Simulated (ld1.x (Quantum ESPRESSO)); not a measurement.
## actinium (Ac), PAW: configuration errors across variants

actinium, PAW, made with ld1.x (Quantum ESPRESSO) 7.5 (LDA (PZ), scalar-relativistic). Core [Xe] 4f14 5d10, reference 6s2 6p6 6d1 7s2 7p0. Waves: 6s (bound): rcut 2.00, rcutus 2.35 bohr; 7s (bound): rcut 2.00, rcutus 2.35 bohr; 6p (bound): rcut 2.55, rcutus 3.00 bohr; 7p (bound, empty): rcut 2.55, rcutus 3.00 bohr; 6d (bound): rcut 3.60, rcutus 4.20 bohr; 6d channel at 3.45 Ry: rcut 3.60, rcutus 4.20 bohr; 5f channel at 0.3 Ry: rcut 3.30, rcutus 4.30 bohr. Local part: all-electron potential smoothed inside 2.35 bohr (lloc = -1). Core correction: Bessel-smoothed model core inside 1.15 bohr. Augmentation charge: BESSEL, radius 1.95 bohr.

All-electron excitation energies from the reference (eV): (1) 6s2 6p6 6d1 7s1 7p0 6.459; (2) 6s2 6p6 6d1 7s0 7p0 17.986; (3) 6s2 6p6 6d0 7s0 7p0 35.249; (4) 6s2 6p6 6d1 7s0 7p2 6.043; (5) 6s2 6p6 6d2 7s0 7p0 7.828; (6) 6s2 6p5 6d1 7s2 7p0 24.487; (7) 6s1 6p6 6d1 7s2 7p0 45.773; (8) 6s2 6p6 6d1 7s2 7p0 spin -0.084; (9) 6s2 6p6 6d1 7s1 7p0 spin 6.032.

Spin tests fill each open shell by Hund’s rule, majority spin first.

The overlap operator is not positive definite (basis up to 400 Ry) in “base”, “waves 6s (bound): rcut 2.00, rcutus 2.92 bohr; 7s (bound): rcut 2.00, rcutus 2.92 bohr”, “waves 6d (bound): rcut 3.60, rcutus 5.12 bohr; 6d channel at 3.45 Ry: rcut 3.60, rcutus 5.12 bohr”, “wave 5f channel at 0.3 Ry: rcut 3.30, rcutus 4.30 bohr becomes 5f channel at 0.3 Ry: rcut 3.30, rcutus 4.40 bohr”, “all radii but the core radius scaled by about 1.23 (s 2.88, p 3.68, d 5.16, f 5.28 bohr, rcut 2.46/3.14/4.42/4.06); local potential all-electron potential smoothed inside 2.88 bohr (lloc = -1); augmentation BESSEL, radius 2.40 bohr”, “core correction Bessel-smoothed model core inside 2.10 bohr”, “wave 5f channel at 0.3 Ry: rcut 3.30, rcutus 4.30 bohr becomes 5f channel at 1.09 Ry: rcut 3.30, rcutus 4.30 bohr”. Such files are unfit for use, however small their errors in these radial tests.

Tests that are not counted but printed errors over 1 eV. “waves 6s (bound): rcut 2.00, rcutus 2.92 bohr; 7s (bound): rcut 2.00, rcutus 2.92 bohr”: 6s2 6p5 6d1 7s2 7p0 (solver errors, printed error -3.4 eV).

4 further variants failed, have other tests or another functional or relativity, and are left out.

A true bound ghost makes a file unfit for plane-wave use even where its test errors are small: the radial tests pick states by their node count and pass the ghost by.

Errors AE − PS in meV (a dash: test not solved or not reliable):

| change | (1) | (2) | (3) | (4) | (5) | (6) | (7) | (8) | (9) | bound ghosts |
| --- | --- | --- | --- | --- | --- | --- | --- | --- | --- | --- |
| base | +0.7 | +6.3 | +10 | +20 | +6.4 | -13 | +115 | +0.3 | +1.1 | not determined (overlap not positive) |
| waves 6s (bound): rcut 2.00, rcutus 2.92 bohr; 7s (bound): rcut 2.00, rcutus 2.92 bohr | +1.5 | +11 | +18 | +23 | +10 | – | +25 | +0.3 | +2.6 | not determined (overlap not positive) |
| waves 6d (bound): rcut 3.60, rcutus 5.12 bohr; 6d channel at 3.45 Ry: rcut 3.60, rcutus 5.12 bohr | -68 | -379 | +3.9 | -52 | -38 | -420 | -346 | +2.8 | -45 | d (p not tested, overlap not positive) |
| wave 5f channel at 0.3 Ry: rcut 3.30, rcutus 4.30 bohr becomes 5f channel at 0.3 Ry: rcut 3.30, rcutus 4.40 bohr | +0.7 | +6.3 | +10 | +20 | +6.4 | -13 | +115 | +0.3 | +1.1 | not determined (overlap not positive) |
| all radii but the core radius scaled by about 1.23 (s 2.88, p 3.68, d 5.16, f 5.28 bohr, rcut 2.46/3.14/4.42/4.06); local potential all-electron potential smoothed inside 2.88 bohr (lloc = -1); augmentation BESSEL, radius 2.40 bohr | – | – | – | – | – | – | – | – | – | d (p not tested, overlap not positive) |
| core correction Bessel-smoothed model core inside 2.10 bohr | -0.2 | +1.2 | -1.5 | +7.6 | +3.9 | -12 | +76 | +0.3 | +1.7 | not determined (overlap not positive) |
| local potential all-electron potential smoothed inside 3.60 bohr (lloc = -1) | -2.5 | -11 | +25 | +13 | -4.4 | -35 | -2.5 | +0.2 | -1.5 | none |
| wave 5f channel at 0.3 Ry: rcut 3.30, rcutus 4.30 bohr becomes 5f channel at 1.09 Ry: rcut 3.30, rcutus 4.30 bohr | +0.7 | +6.3 | +10 | +20 | +6.4 | -13 | +115 | +0.3 | +1.1 | not determined (overlap not positive) |

(1) Give the same row for: local potential all-electron potential smoothed inside 4.06 bohr (lloc = -1).

Results:

(1) -3.5, –, +22, +11, -5.2, -42, -5.6, +0.1, -2.4; bound ghosts: none. Not counted: 6s2 6p6 6d1 7s0 7p0 (solver errors, printed error -484 eV).

Run times: 9 timed runs behind this took 1.4 to 4.3 s of wall time each (median 3.1 s), on one thread (processor not recorded).
